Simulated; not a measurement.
Basis sets compared for ZnMe(vinyl) (C3H6Zn). Total charge 0; singlet. Geometry PBE-D4/def2-SVP. The program on 4 threads of Arm Neoverse V1 on a shared host; times are rough, and most runs start from earlier orbitals.

```xyz
10

Zn   -0.304   -0.390   -0.227
C    -1.438   -1.886    0.275
H    -2.241   -1.569    0.972
H    -0.855   -2.687    0.776
H    -1.926   -2.335   -0.616
C     0.829    1.105   -0.711
C     1.462    1.902    0.177
H     0.987    1.350   -1.781
H     1.383    1.761    1.270
H     2.103    2.750   -0.134
```

The 6-31G sets use Cartesian d functions. B3LYP takes the VWN-RPA correlation.

Binding counts from free atoms (Zn singlet, C triplet, H doublet) in the same basis, without a counterpoise term.

```csv
level,functions,energy (Eh),HOMO (eV),LUMO (eV),binding per atom (eV),wall time
HF/STO-3G,39,-1872.8379,-3.07,5.38,3.44,0.2 s
HF/6-31G,68,-1894.4981,-9.62,2.33,2.70,0.35 s
PBE-D4/def2-SVP,103,-1896.5025,-5.95,-1.02,3.82,0.85 s
PBE-D4/def2-TZVP,177,-1896.8989,-6.13,-1.49,3.76,1.6 s
r2SCAN-D4/def2-TZVP,177,-1897.2370,-6.36,-1.27,3.71,3.4 s
B3LYP-D4/6-31G,68,-1896.9962,-6.79,-0.49,3.74,0.9 s
B3LYP-D4/def2-TZVP,177,-1897.3963,-7.09,-0.85,3.68,2.1 s
PBE0-D4/def2-SVP,103,-1896.5476,-7.17,-0.02,3.76,1.1 s
PBE0-D4/def2-TZVP (with forces),177,-1896.9308,-7.29,-0.60,3.71,3.2 s
```

Estimate the rows for PBE-D4/def2-TZVPD, r2SCAN-D4/def2-TZVPD, PBE0-D4/def2-TZVPD.


```csv
level,functions,energy (Eh),HOMO (eV),LUMO (eV),binding per atom (eV),wall time
PBE-D4/def2-TZVPD,216,-1896.9004,-6.15,-1.53,3.77,2.2 s
r2SCAN-D4/def2-TZVPD,216,-1897.2381,-6.37,-1.30,3.72,4.6 s
PBE0-D4/def2-TZVPD,216,-1896.9319,-7.30,-0.64,3.71,3 s
```
